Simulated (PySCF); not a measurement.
# Field gradients at the hydrogen positions

Compound: C5H8O2.
Z-matrix (Å and degrees, PBE0-D3(BJ)/def2-SVP geometry), rows numbered from 1:
```
C 
C   1  1.3339
C   2  1.4830  1  120.42
O   3  1.2057  2  125.46  1     0.16
O   3  1.3383  2  111.03  1  -179.74
C   5  1.4246  3  116.15  2   179.59
C   6  1.5064  5  108.15  3  -179.77
H   1  1.0924  2  121.77  3   179.93
H   1  1.0941  2  119.72  3    -0.04
H   2  1.0929  1  122.60  3  -179.93
H   6  1.1023  5  108.93  3   -57.65
H   6  1.1023  5  108.97  3    58.12
H   7  1.0997  6  110.18  5  -179.84
H   7  1.1000  6  110.93  5   -59.95
H   7  1.1000  6  110.94  5    60.26
```

Level: PBE0/pcSseg-1 (PySCF, non-relativistic); Q(2H) = 0.00286 b; rigid geometry, the same for H and D, with no vibrational averaging.

Task: Rank these positions by the coupling χzz of a deuteron there, largest first.
A. H9 (vinylic hydrogen)
B. H8 (vinylic hydrogen)
C. H12 (methylene hydrogen)
D. H14 (methyl hydrogen)

Result: B (205 kHz), A (200 kHz), D (196 kHz), C (185 kHz).

Task: Tabulate Vzz, the asymmetry η and χzz = 234.96 MHz × Q × Vzz for every hydrogen position.

Result: 
```csv
atom,bonded to,bond length (Å),Vzz (au),η,χzz (kHz)
H8,C1,1.092,0.3054,0.02,205
H9,C1,1.094,0.2972,0.02,200
H10,C2,1.093,0.3016,0.06,203
H11,C6,1.102,0.2754,0.10,185
H12,C6,1.102,0.2755,0.10,185
H13,C7,1.100,0.2925,0.03,197
H14,C7,1.100,0.2910,0.03,196
H15,C7,1.100,0.2910,0.03,196
```

Task: How does χzz go with the bond length over the 8 C–H bonds?

Result: A straight-line fit has a slope of -16.1 kHz for each 0.01 Å, with a correlation coefficient of -0.91, over lengths from 1.092 to 1.102 Å. The longer bonds have the smaller couplings here.

Isolated species at its PBE0-D3(BJ)/def2-SVP geometry (one conformer only). The basis is small and wasn't made for field gradients, so the couplings can be 20 % off.

The PBE0/pcSseg-1 NMR shielding run behind this (15 atoms in its input) needed 13 s (wall time) on one thread (processor not recorded).
